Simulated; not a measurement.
The numbers below are computed, except where a source is named.
Species: He+. Configuration: 1s0.75 2s0.25 (fractional occupations, a model configuration). Level of theory: non-relativistic Kohn-Sham, BLYP, spin-polarised, spherical densities, point nucleus; open shells are filled with parallel spins first (a radial shooting solver on a logarithmic mesh with Libxc functionals).

Normalised radial functions P(r) = r R(r), r in bohr:

| r | 1s up | 2s up | 2p up |
|---|---|---|---|
| 0.03035 | 0.1678 | 0.0477 | 0.0008 |
| 0.0408 | 0.2208 | 0.0628 | 0.0014 |
| 0.05441 | 0.2864 | 0.0814 | 0.0024 |
| 0.07316 | 0.3705 | 0.1052 | 0.0042 |
| 0.09758 | 0.4700 | 0.1331 | 0.0073 |
| 0.1312 | 0.5896 | 0.1663 | 0.0128 |
| 0.175 | 0.7185 | 0.2012 | 0.0217 |
| 0.2352 | 0.8529 | 0.2354 | 0.0369 |
| 0.3163 | 0.9700 | 0.2600 | 0.0615 |
| 0.4218 | 1.0404 | 0.2629 | 0.0983 |
| 0.5672 | 1.0368 | 0.2285 | 0.1539 |
| 0.7564 | 0.9374 | 0.1433 | 0.2278 |
| 1.017 | 0.7402 | -0.0050 | 0.3219 |
| 1.356 | 0.4966 | -0.1963 | 0.4206 |
| 1.824 | 0.2625 | -0.3998 | 0.5076 |
| 2.432 | 0.1060 | -0.5420 | 0.5488 |
| 3.27 | 0.0283 | -0.5614 | 0.5111 |
| 4.362 | 0.0047 | -0.4352 | 0.3840 |
| 5.864 | 0.0004 | -0.2360 | 0.2126 |
| 7.822 | 0.0000 | -0.0852 | 0.0818 |
| 10.52 | 0.0000 | -0.0171 | 0.0184 |

1s up: eigenvalue -46.129 eV, 0 radial nodes, <r> = 0.738 bohr, 90 % of the charge inside 1.31 bohr. 2s up: eigenvalue -8.045 eV, 1 radial node at r = 1.01 bohr, <r> = 3.43 bohr, 90 % of the charge inside 5.25 bohr. 2p up (empty): eigenvalue -7.085 eV, 0 radial nodes, <r> = 3.13 bohr, 90 % of the charge inside 5.05 bohr.

Time and hardware: the run behind this took 0.04 s (wall time) on one thread of Arm Neoverse V2. The host was shared with other jobs.
